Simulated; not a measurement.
Geometry optimisation, DFT PBE, scalar-relativistic, plane waves, PAW.

The input (input.yaml):

```yaml
crystal:
  lattice:
    - [7.67918, 0.0, 0.0]
    - [3.83959, 6.650365, 0.0]
    - [0.0, 0.0, 17.868765]
  atoms:
    - { symbol: H, position: [0.16666666, 0.16666666, 0.05596358] }
    - { symbol: H, position: [0.66666664, 0.16666666, 0.05596358] }
    - { symbol: H, position: [0.16666666, 0.66666663, 0.05596358] }
    - { symbol: H, position: [0.66666664, 0.66666663, 0.05596358] }
    - { symbol: Si, position: [0.16666666, 0.16666666, 0.13990894] }
    - { symbol: Si, position: [0.66666664, 0.16666666, 0.13990894] }
    - { symbol: Si, position: [0.16666666, 0.66666663, 0.13990894] }
    - { symbol: Si, position: [0.66666664, 0.66666663, 0.13990894] }
    - { symbol: Si, position: [-0.16666666, 0.33333332, 0.18377056] }
    - { symbol: Si, position: [0.33333332, 0.33333332, 0.18377056] }
    - { symbol: Si, position: [-0.16666666, 0.83333329, 0.18377056] }
    - { symbol: Si, position: [0.33333332, 0.83333329, 0.18377056] }
    - { symbol: Si, position: [-0.16666666, 0.33333332, 0.31535542] }
    - { symbol: Si, position: [0.33333332, 0.33333332, 0.31535542] }
    - { symbol: Si, position: [-0.16666666, 0.83333329, 0.31535542] }
    - { symbol: Si, position: [0.33333332, 0.83333329, 0.31535542] }
    - { symbol: Si, position: [0.0, 0.0, 0.35921704] }
    - { symbol: Si, position: [0.49999998, 0.0, 0.35921704] }
    - { symbol: Si, position: [0.0, 0.49999997, 0.35921704] }
    - { symbol: Si, position: [0.49999998, 0.49999997, 0.35921704] }
    - { symbol: H, position: [0.49999998, 0.0, 0.44036423] }
    - { symbol: H, position: [0.0, 0.49999997, 0.44036423] }
    - { symbol: H, position: [0.49999998, 0.49999997, 0.44036423] }
    - { symbol: Si, position: [0.66666664, 0.66666663, 0.42301552], spin: 1.0 }
    - { symbol: F, position: [0.33333332, 0.66666663, 0.42301552] }
    - { symbol: F, position: [0.51291212, 0.84206881, 0.48759749] }
magnetization:
  spin_polarized: true
basis:
  ecutwfc: 420.0
kpoints:
  mp_grid: { grid: [2, 2, 1] }
hamiltonian:
  xc: pbe
  pseudopotentials: { kind: paw, paw: { folder: soft_1 } }
scf:
  occupations: { method: gaussian, width: 0.05 }
  lower_state_search: "off"
relax:
  f_tol: 0.03
  max_steps: 60
  adjacent_minimum: "off"
  constraints: [{ sites: [0, 1, 2, 3, 4, 5, 6, 7] }]
output:
  write_density: true
  write_potential: true
  elf: true
  volumetric_format: npy
```

Launched with:

```bash
$ dft run input.yaml --threads 2 --pin off --max-ram 5120MiB --backend cpu --events-out ev --progress --plain --runs-dir out
```

**Question.** Where does it end, and by what steps?

**Answer.** It converged. Limits of this set-up: coarse k mesh, thin slab, slab without dipole correction, no dispersion correction for a molecule that may bind weakly. After 28 steps the energy has fallen by 6.030 eV; H23 moved furthest, 2.96 Å. Parted: Si18–Si24 (2.49 → 3.49 Å), Si20–H23 (1.45 → 3.88 Å), Si20–Si24 (2.49 → 3.36 Å). Joined: H23–Si24 (2.24 → 1.52 Å).

```
step  energy less start (eV)  largest force component (eV/Å)  accepted
   0                  0.0000                           4.414       yes
   1                 -2.0367                           3.142       yes
   2                 -3.4016                           1.643       yes
   3                 -4.1409                           1.270       yes
   4                 -4.4292                           0.905       yes
   5                 -4.6267                           0.852       yes
   6                 -4.7683                           0.367       yes
   7                 -4.8055                           0.259       yes
   8                 -4.8290                           0.272       yes
   9                 -4.8736                           0.218       yes
  10                 -4.9424                           0.266       yes
  11                 -5.0485                           0.439       yes
  12                 -5.2324                           0.585       yes
  13                 -5.4477                           0.448       yes
  14                 -5.6294                           0.352       yes
  15                 -5.7628                           0.283       yes
  16                 -5.8574                           0.206       yes
  17                 -5.9316                           0.134       yes
  18                 -5.9787                           0.156       yes
  19                 -6.0063                           0.237       yes
  20                 -6.0126                           0.132       yes
  21                 -6.0180                           0.056       yes
  22                 -6.0200                           0.072       yes
  23                 -6.0235                           0.055       yes
  24                 -6.0268                           0.137       yes
  25                 -6.0284                           0.120       yes
  26                 -6.0292                           0.085       yes
  27                 -6.0299                           0.036       yes
  28                 -6.0301                           0.021       yes
```

```xyz
26
Lattice="7.6792 0.0000 0.0000 3.8396 6.6504 0.0000 0.0000 0.0000 17.8688" Properties=species:S:1:pos:R:3
H 1.920 1.108 1.000
H 5.759 1.108 1.000
H 3.840 4.434 1.000
H 7.679 4.434 1.000
Si 1.920 1.108 2.500
Si 5.759 1.108 2.500
Si 3.840 4.434 2.500
Si 7.679 4.434 2.500
Si -0.003 2.219 3.275
Si 3.839 2.217 3.229
Si 1.919 5.543 3.271
Si 5.763 5.539 3.282
Si -0.017 2.208 5.656
Si 3.863 2.202 5.563
Si 1.930 5.572 5.642
Si 5.790 5.548 5.659
Si 0.024 -0.005 6.363
Si 3.853 0.019 6.433
Si 1.927 3.330 6.327
Si 5.735 3.327 6.406
H 3.847 0.158 7.924
H 2.158 3.009 7.858
H 8.275 2.602 9.249
Si 8.323 3.909 8.465
F 5.454 3.214 8.023
F 9.186 4.862 9.479
```

The run took 7.2 min on 2 threads of Intel(R) Xeon(R) 6975P-C (Granite Rapids), with other jobs on the host, peak memory 1.4 GiB.
